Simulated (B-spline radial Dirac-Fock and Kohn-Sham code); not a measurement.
**U³³⁺: eigenvalues, ΔSCF and the reference**

System: the U³³⁺ ion, configuration 1s2 2s2 2p6 3s2 3p6 3d10 4s2 4p6 4d10 4f13.

The density-functional columns are spherical, spin-unpolarised Dirac-Kohn-Sham results without Breit or QED terms: −ε is minus the orbital energy of the initial state and ΔSCF the difference of two total energies. The reference in the last column comes from Dirac-Fock ΔSCF + Breit + QED. All numbers are from a radial atomic solver, in eV; a selection of levels is shown. The Kohn-Sham columns are given as differences from the reference. For the 1s level of heavy atoms much of the gap between ΔSCF and the reference is the Breit and QED part, -735.3 eV here; for other levels the error of the functional can be larger.

```tsv
level	LDA −ε − DF	LDA ΔSCF − DF	Dirac-Fock
K (1s)	-55.9	+732.9	116672.0
L1 (2s)	-199.8	-33.9	22821.6
L2 (2p1/2)	-126.6	+86.0	22010.5
L3 (2p3/2)	-167.6	+1.1	18224.6
M1 (3s)	-127.9	-66.7	6583.9
M2 (3p1/2)	-103.5	-38.2	6218.4
M3 (3p3/2)	-105.1	-47.1	5334.6
M4 (3d3/2)	-81.3	-14.1	4761.0
M5 (3d5/2)	-84.4	-19.6	4583.6
N1 (4s)	-73.4	-40.0	2425.7
N2 (4p1/2)	-63.1	-29.6	2260.2
N3 (4p3/2)	-62.3	-31.2	2019.8
N4 (4d3/2)	-48.0	-16.5	1755.2
N5 (4d5/2)	-48.1	-17.3	1710.0
N6,7 (4f)	-31.6	+0.5	1359.1
```

Values without a named source are computed, but for edge energies of neutral atoms, which are taken from tables.
